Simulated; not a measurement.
Q: The mean radii <r> (bohr) of the occupied orbitals of an atom or ion are listed with their occupations. Calculated with a radial shooting solver on a logarithmic mesh with Libxc functionals: non-relativistic Kohn-Sham, HCTH/407, spin-polarised, spherical densities, point nucleus.

| orbital | occ. | <r> |
|---|---|---|
| 1s up | 1 | 0.01361 |
| 1s down | 1 | 0.01361 |
| 2s up | 1 | 0.05656 |
| 2s down | 1 | 0.05656 |
| 2p up | 3 | 0.04758 |
| 2p down | 3 | 0.04758 |
| 3s up | 1 | 0.1388 |
| 3s down | 1 | 0.1388 |
| 3p up | 3 | 0.1310 |
| 3p down | 3 | 0.1310 |
| 3d up | 5 | 0.1127 |
| 3d down | 5 | 0.1127 |
| 4s up | 1 | 0.2868 |
| 4s down | 1 | 0.2868 |
| 4p up | 3 | 0.2836 |
| 4p down | 3 | 0.2836 |
| 4d up | 5 | 0.2746 |
| 4d down | 5 | 0.2746 |
| 4f up | 7 | 0.2530 |
| 4f down | 7 | 0.2530 |
| 5s up | 1 | 0.5615 |
| 5s down | 1 | 0.5614 |
| 5p up | 3 | 0.5748 |
| 5p down | 3 | 0.5748 |
| 5d up | 5 | 0.6070 |
| 5d down | 5 | 0.6070 |
| 5f up | 7 | 0.6960 |
| 5f down | 7 | 0.6960 |
| 6s up | 1 | 1.190 |
| 6s down | 1 | 1.189 |
| 6p up | 3 | 1.297 |
| 6p down | 3 | 1.296 |
| 6d up | 5 | 1.768 |
| 6d down | 5 | 1.767 |
| 7s up | 1 | 3.607 |

Name the element and its charge. Open shells, if any, are filled with parallel spins first.

A: Z = 111, roentgenium, charge 0: Rg in [Rn] 5f14 6d10 7s1. The 1s radius gives Z: for a bare nucleus <r> = 1.5/Z, 0.01351 bohr for Z = 111, and screening makes it slightly larger (0.01361 here). The occupations add up to 111, and the charge is Z minus that.

The run behind this needed 0.41 s on one thread (processor not recorded).
